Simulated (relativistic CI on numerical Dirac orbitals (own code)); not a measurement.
## What each ingredient does to the levels of Md30+

Base calculation: Dirac-Coulomb-Breit CI, separate exchange-only KLI orbitals for each configuration, QED by a radiative potential, unscaled Slater integrals.

Configurations in the expansion (outside the closed core [Kr] 4d10 4f14): 5s2 5p6 5d3, 5s2 5p6 5d2 5f, 5s2 5p5 5d4, 5s2 5p6 5d2 6s, 5s2 5p6 5d2 5g, 5s 5p6 5d4, 5s2 5p5 5d3 5f, 5s2 5p6 5d2 6p, 5s2 5p6 5d 5f 6s, 5s2 5p5 5d3 5g, 5s 5p6 5d3 5f, 5s2 5p6 5d 6s 6p, 5s2 5p6 5d2 6d, 5s2 5p6 5d 5f 5g, 5s2 5p5 5d3 6s, 5s 5p6 5d3 5g, 5s2 5p6 5d2 6f, 5s2 5p6 5d2 7s, 5s2 5p6 5d 5g 6p, 5s2 5p6 5d2 7p, 5s2 5p6 5d2 6g, 5s2 5p6 5d2 7d, 5s 5p6 5d2 5f 6s, 5s2 5p6 5d 5f2, 5s2 5p6 5f3, 5s2 5p6 5f2 6s, 5s2 5p6 5f2 5g, 5s2 5p5 5d 5f3, 5s2 5p6 5d 6s2, 5s2 5p6 5f 6s2, 5s2 5p6 5g 6s2, 5s2 5p5 5d 5f 6s2, 5s2 5p6 5d 6p2, 5s2 5p6 5f 6p2, 5s2 5p6 6s 6p2, 5s2 5p6 5g 6p2, 5s2 5p5 5d 5f 6p2. Double excitations out of closed p, d and f shells are left out; levels of such configurations are missing from the list, as are those of other unlisted configurations, and high levels can miss mixing partners. These lack a partner that the ground configuration has and come out too high: 5s2 5p6 5d2 6p, 5s2 5p5 5d3 5g, 5s 5p6 5d3 5f, 5s2 5p6 5d2 6d, 5s2 5p5 5d3 6s.

Variants: (1) configuration mixing switched off; (2) non-relativistic limit. Shifts of the energy above 5s2 5p6 5d3 4F_3/2, in cm⁻¹, for the lowest level and the first level of each name with at least 55 % of one term (blank where a level changes its place among those of its configuration and J or its character, or is not in the variant):

```tsv
Level	Base	Δ(1)	Δ(2)
5s2 5p6 5d3 4F_3/2	0	0	0
5s2 5p6 5d3 4F_5/2	144773	+200	-144773
5s2 5p6 5d3 4P_1/2	169975	+1457	-141633
5s2 5p6 5d3 4F_7/2	310790	+710	
5s2 5p6 5d3 2P_1/2	338679	+1250	-293579
5s2 5p6 5d3 2H_11/2	343345	+2913	-300734
5s2 5p6 5d3 2F_7/2	362331	+3387	-290726
5s2 5p6 5d3 2D_3/2	409407	+183	-360454
```

At this charge energies of transitions that change n are usually good to better than 1 %, and those within a shell (Δn = 0) to a few per cent. Terms inside the open d or f shell come out 10 to 20 % too wide with unscaled integrals.

Ionisation energy from the two ground configurations alone: base 919.932 eV. The NIST ASD value (theoretical) is 920 eV.

LS names give the leading component of a level, which can be under half, so a name can repeat, a term be missing and a line seem to break the LS rules.

Cost: 3 timed runs behind this needed 8.5 to 10 s of wall time each, on one thread of Intel Xeon 6975P-C (Granite Rapids). The hosts were shared with other jobs, which can slow a run.
